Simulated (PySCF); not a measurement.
# Calculated NMR parameters of Brc1ccno1

| Quantity | Value |
| --- | --- |
| Formula | C3H2BrNO |
| SMILES | Brc1ccno1 |
| InChI | InChI=1S/C3H2BrNO/c4-3-1-2-5-6-3/h1-2H |
| Point group of the computed structure | Cs |
| Degrees of unsaturation | 3 |
| Carbon signals | 3 |
| Proton signals | 2 |

Atoms are numbered as in `[Br:1][c:2]1[cH:3][cH:4][n:5][o:6]1` (H(Xn): hydrogen on atom n).

Computed data (PySCF): structure optimised with PBE0-D3(BJ)/def2-SVP, NMR shieldings at PBE0/pcSseg-1/GIAO, spin–spin couplings from B3LYP/pcJ-1 (pcSseg-1 on Br). One computed conformer, no solvent model, relativity neglected.

Chemical shifts δ = σref − σ; TMS for ¹H (σref 31.27) and ¹³C (σref 184.41); ¹⁵N (σref 265.67) against NH3; ¹⁷O (σref 334.56) vs H2O, all at this level.

```tsv
carbon	δC, type	δH (multiplicity, J in Hz)	HMBC from (abs. J ≥ 3 Hz)	span of the C tensor (ppm)
C2	163.5, C	–	H(C4), H(C3)	139
C3	110.8, CH	6.37 (d, 2.1)	H(C4)	152
C4	155.3, CH	8.20 (d, 2.1)	H(C3)	207
```

Other nuclei:
```json
{"atoms": "N5", "nucleus": "¹⁵N", "environment": "pyridine-type nitrogen of an azole", "δ (ppm)": "434.2", "σ (ppm)": "-168.5"}
{"atoms": "O6", "nucleus": "¹⁷O", "environment": "aromatic ring oxygen", "δ (ppm)": "419.3", "σ (ppm)": "-84.8"}
```

Selected couplings (Hz, signed; the shortest-range and largest first, 30 at most; isotopes ¹³C, ¹H, ¹⁵N): ¹J(C3,H(C3)) 199.7, ¹J(C4,H(C4)) 198.9, ¹J(C2,C3) 88.6, ¹J(C3,C4) 56.6, ¹J(C4,N5) 5.0, ²J(N5,H(C4)) -16.5, ²J(C2,C4) 7.9, ²J(C2,N5) 3.7, ²J(C3,N5) 1.1, ³J(H(C3),H(C4)) 2.1, ³J(N5,H(C3)) -1.1.

1. Carbon types of the structure: 1 × C, 2 × CH, which accounts for all hydrogens.
2. δC 163.5: aromatic carbon bearing bromine.
3. δC 155.3: aromatic CH next to a ring nitrogen; the adjacent pyridine-type nitrogen withdraws density from it.
4. δC 110.8: aromatic CH.
5. δH 8.20: hydrogen on an aromatic CH next to a ring nitrogen; ring current plus the neighbouring ring nitrogen.
6. δH 6.37: hydrogen on an aromatic CH; ring-current deshielding.

The calculation has no spin–orbit term, so carbons bonded to Br come out too deshielded (the heavy-atom effect is absent). Splittings below 1 Hz are ignored in the labels, and close J values are merged. Unscaled 3J(H,H) at this level run about 10 % above measured values. Shifts are as computed. Against solution values, carbons near 30 ppm lie about +2 ppm off and those near 130 ppm about +5 ppm; carbons on Br a further +13 ppm. Of 1211 compounds with measured shifts, 218 miss one by over three times the rms of a fit or turn the order of signals round; such compounds aren't used in these exercises. Unscaled 17O shifts of doubly bonded oxygen tend to come out too high, by tens of ppm or more. Experimental scales use liquid or dissolved standards, which lie at an offset from isolated NH3 (liquid NH3: subtract about 20 ppm) and H2O (liquid H2O: subtract about 36 ppm). Unscaled 15N shifts of sp2 nitrogen come out 20 to 40 ppm too high even then.

Timing: of two timed runs behind this (inputs of 8 atoms), the shorter took 12 s of wall time and the longer 43 s, on one thread of Arm Neoverse V1. Of these: PBE0/pcSseg-1 NMR shielding, 12 s. The hosts were shared with other jobs.
